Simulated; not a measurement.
Ligand exchange: C3H4F4 + C3H8MgO → C3H5F3O + C3H7FMg

Gas-phase species: C3H4F4 (1,2,2,3-tetrafluoropropane) `FCC(F)(F)CF`, singlet; C3H8MgO `C[CH](C)[Mg][OH]`, singlet; C3H5F3O `OC(F)(CF)CF`, singlet; C3H7FMg `C[CH](C)[Mg][F]`, singlet. The partners trade F for OH: C–F and Mg–OH bonds give way to C–OH and Mg–F.

Shapes, held fixed at every level: PBE0-D4/def2-TZVP. Flexible molecules stand in one conformer, not always the lowest. Programs: an electronic-structure code. The zero-point and thermal change to 298 K, harmonic and unscaled (PBE0-D4/def2-TZVP), is +4.0 kJ/mol.

```
                level                    kind  ΔH(298 K) (kJ/mol)  less CCSD(T)/def2-TZVPP
          HF/def2-SVP            Hartree–Fock               -66.8                     -0.2
  BHLYP-D4/def2-TZVPP           global hybrid               -65.4                     +1.2
   PBE0-D4/def2-TZVPP           global hybrid               -68.7                     -2.1
r2SCAN0-D4/def2-TZVPP           global hybrid               -65.5                     +1.1
   wB97M-V/def2-TZVPP  range-separated hybrid               -66.5                     +0.1
   wB97X-V/def2-TZVPP  range-separated hybrid               -67.1                     -0.5
     CCSD(T)/def2-SVP   coupled cluster or CI               -74.9                     -8.3
   CCSD(T)/def2-TZVPP   coupled cluster or CI               -66.6                      0.0
```

The highest level, CCSD(T)/def2-TZVPP, gives ΔH(298 K) = -66.6 kJ/mol; the levels span -74.9 to -65.4. The column of differences is taken from that level and isn't an error. No measured value is set beside it here. Outer-core shells of Mg are correlated, in sets that cover them unevenly. Sets without diffuse functions underbind ionic bonds of s-block metals.

Timing: 32 timed runs behind this (inputs of 11 to 13 atoms) needed 2.5 s to 9.2 min of wall time each (median 9 s), on 4 threads of Arm Neoverse V1 or Arm Neoverse V2 (where recorded). For example: PBE0-D4/def2-TZVPP single point (4 runs), 2.5 to 3.7 s each; r2SCAN0-D4/def2-TZVPP single point (4 runs), 4.5 to 6.5 s each; CCSD(T)/def2-SVP single point (4 runs), 9 to 18 s each; CCSD(T)/def2-TZVPP single point (4 runs), 4 to 9.2 min each. The times give a sense of scale, and aren't a controlled comparison. Some hosts were shared, and the program was a development build.
